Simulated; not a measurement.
Exchange energies: the exact (Fock) value of the Kohn-Sham orbitals and density-functional approximations, in hartree. Species: Mt4+ [Rn] 5f14 6d5; Si2+ [Ne] 3s2; Cu [Ar] 3d10 4s1. Calculated with a radial shooting solver on a logarithmic mesh with Libxc functionals: non-relativistic Kohn-Sham, LDA (Slater exchange, Perdew-Wang correlation), spin-polarised, spherical densities, point nucleus. Every spin shell is full or empty, so the densities are truly spherical. Functionals are evaluated on that one density, not self-consistently.

[
 {"functional": "exact", "Mt4+": "-568.613", "Si2+": "-19.7002", "Cu": "-65.4876"},
 {"functional": "LDA", "Mt4+": "-549.71", "Si2+": "-18.065", "Cu": "-61.822"},
 {"functional": "B88", "Mt4+": "-568.76", "Si2+": "-19.720", "Cu": "-65.860"},
 {"functional": "revPBE", "Mt4+": "-567.00", "Si2+": "-19.705", "Cu": "-65.685"},
 {"functional": "RPBE", "Mt4+": "-567.14", "Si2+": "-19.738", "Cu": "-65.741"},
 {"functional": "PW91", "Mt4+": "-568.66", "Si2+": "-19.695", "Cu": "-65.827"},
 {"functional": "PW86", "Mt4+": "-565.70", "Si2+": "-19.840", "Cu": "-65.939"},
 {"functional": "SOGGA", "Mt4+": "-559.45", "Si2+": "-18.992", "Cu": "-64.002"},
 {"functional": "B86b", "Mt4+": "-568.32", "Si2+": "-19.742", "Cu": "-65.877"},
 {"functional": "EV93", "Mt4+": "-565.20", "Si2+": "-20.020", "Cu": "-65.958"},
 {"functional": "TPSS", "Mt4+": "-565.67", "Si2+": "-19.768", "Cu": "-65.801"},
 {"functional": "revTPSS", "Mt4+": "-563.51", "Si2+": "-19.639", "Cu": "-65.309"},
 {"functional": "r2SCAN", "Mt4+": "-567.11", "Si2+": "-19.710", "Cu": "-65.714"},
 {"functional": "MS2", "Mt4+": "-564.60", "Si2+": "-19.746", "Cu": "-65.547"},
 {"functional": "Tao-Mo", "Mt4+": "-563.82", "Si2+": "-19.706", "Cu": "-65.420"},
 {"functional": "TASK", "Mt4+": "-559.46", "Si2+": "-19.102", "Cu": "-63.924"}
]

Cost: 3 timed runs behind this took 0.1 to 0.31 s of wall time each, on one thread (processor not recorded).
